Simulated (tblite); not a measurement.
HI$_{2}$Si, charge +1, singlet, geometry from GFN2-xTB (a state made from the parent by changing its charge); GFN1-xTB in tblite 0.6.0.

Input for tblite:
```
$ tblite run mol.xyz --method gfn1 --charge 1 --spin 0 --efield 0,0,0.1 --json tblite.json --no-restart

# file mol.xyz
4

I     -2.09450792    -0.20477905     0.01661732
Si    -0.02314993     1.01325078    -0.01259725
I      2.10168311    -0.10927252    -0.01271287
H     -0.05618633     2.45922260    -0.03057432
```

Problem. What does tblite print? Leave out banner, timings and long lists.

Solution. 
```
xTB calculator
 | screened Coulomb repulsion
 | Coulomb electrostatics
 |  * isotropic Klopman-Ohno-Mataga-Nishimoto electrostatics
 |  * onsite third-order electrostatics
 | DFT-D3(BJ) dispersion correction
 | Interactions (1)
 | [1] electric field

halogen bonding energy    0.0000000000000E+00 Eh
repulsion energy          5.0583854476582E-02 Eh
dispersion energy        -1.9523265322704E-03 Eh
interaction energy        0.0000000000000E+00 Eh
number of electrons       1.8000000000000E+01 e
integral cutoff           2.8146159136829E+01 bohr

------------------------------------------------------------
  cycle        total energy    energy error   density error
------------------------------------------------------------
      1     -9.915571294662  -9.9642028E+00   2.9297862E-01
      2     -9.927837936824  -1.2266642E-02   1.6216388E-01
      3     -9.905233417775   2.2604519E-02   9.0879638E-02
      4     -9.932106907356  -2.6873490E-02   1.8282744E-02
      5     -9.932375079921  -2.6817256E-04   5.8943375E-03
      6     -9.932255732431   1.1934749E-04   7.7448990E-03
      7     -9.932454986996  -1.9925456E-04   9.7925028E-04
      8     -9.932458217154  -3.2301587E-06   1.6699393E-04
      9     -9.932458320781  -1.0362662E-07   2.0681388E-05
     10     -9.932458320950  -1.6930102E-10   7.1725386E-06
------------------------------------------------------------

electronic energy        -9.9810898488946E+00 Eh
total energy             -9.9324583209503E+00 Eh

Post processing:
 | Mayer-Wiberg bond orders

[Info] JSON dump of results written to 'tblite.json'
```
